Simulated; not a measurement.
Effect of the nuclear size on neutral dubnium, [Rn] 5f14 6d3 7s2. Calculated with a radial shooting solver on a logarithmic mesh with Libxc functionals: Dirac Kohn-Sham, PBE, spin-unpolarised, spherical densities, finite nucleus; open shells fill j = l - 1/2 first; Fermi nuclear charge, rms radius 5.96 fm. The rms radius is varied about that value; shifts are against it.

| rms radius (fm) | total energy shift (eV) | density at nucleus (e/bohr^3) | 1s1/2 shift (meV) | 2s1/2 shift (meV) | 6s1/2 shift (meV) | 6p1/2 shift (meV) | 7s1/2 shift (meV) | 6d3/2 shift (meV) | 7p1/2 (empty) shift (meV) |
|---|---|---|---|---|---|---|---|---|---|
| 5.1017 | -357 | 2.121e+07 | -132000 | -25700 | -101 | -5.86 | -7.50 | 4.70 | 1.30 |
| 5.5189 | -185 | 1.994e+07 | -68200 | -13300 | -52.3 | -3.05 | -3.88 | 2.44 | 0.674 |
| 5.9599 | 0 | 1.878e+07 | 0.000 | 0.000 | 0.000 | 0.000 | 0.000 | 0.000 | 0.000 |
| 6.2758 | 134 | 1.803e+07 | 49600 | 9680 | 37.9 | 2.23 | 2.82 | -1.77 | -0.489 |
| 6.9075 | 408 | 1.673e+07 | 150000 | 29400 | 115 | 6.81 | 8.54 | -5.37 | -1.48 |

Slopes of the eigenvalues against <r^2> in GHz/fm^2, as finite differences over the two radii next to the reference (eigenvalue slopes, not the field-shift constants of lines): 1s1/2 3190000, 2s1/2 624000, 6s1/2 2440, 6p1/2 143, 7s1/2 182, 6d3/2 -114, 7p1/2 (empty) -31.5.

Time and hardware: 5 timed runs behind this took 0.19 to 0.22 s of wall time each (median 0.2 s), on one thread (processor not recorded).
